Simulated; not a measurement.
`C[O][Mg][CH3]` at its PBE0-D4/def2-TZVP geometry, where that method's forces vanish. Charge 0, multiplicity 1.

```xyz
10

C    -1.1658   -2.0152    1.0039
O    -0.5333   -0.9232    0.4579
Mg    0.2792    0.4818   -0.2413
C     1.2321    2.1299   -1.0609
H    -0.6108   -2.4241    1.8614
H    -2.1753   -1.7668    1.3638
H    -1.2768   -2.8316    0.2747
H     2.1109    2.4181   -0.4764
H     0.5688    2.9991   -1.1010
H     1.5712    1.9321   -2.0821
```

Problem. What forces (eV/Å) does ωB97M-V/def2-TZVPP give on these atoms in the Gaussian-basis code of the program? (An estimate is asked.)

Solution. The program gave:
```
C1  -0.208 -0.360  0.180
O2   0.096  0.166 -0.083
Mg3  0.052  0.090 -0.045
C4   0.031  0.054 -0.027
H5  -0.051  0.045 -0.086
H6   0.101 -0.019 -0.037
H7   0.014  0.084  0.068
H8  -0.071 -0.018 -0.053
H9   0.061 -0.067  0.000
H10 -0.025  0.024  0.084
```

Wall-clock times of runs on this molecule (10 atoms): PBE0-D4/def2-TZVPP single point, 3.2 s; PBE0-D4/def2-TZVP vibrational analysis, 2.4 min. They ran on 2 threads (processor not recorded). The program was a development build.
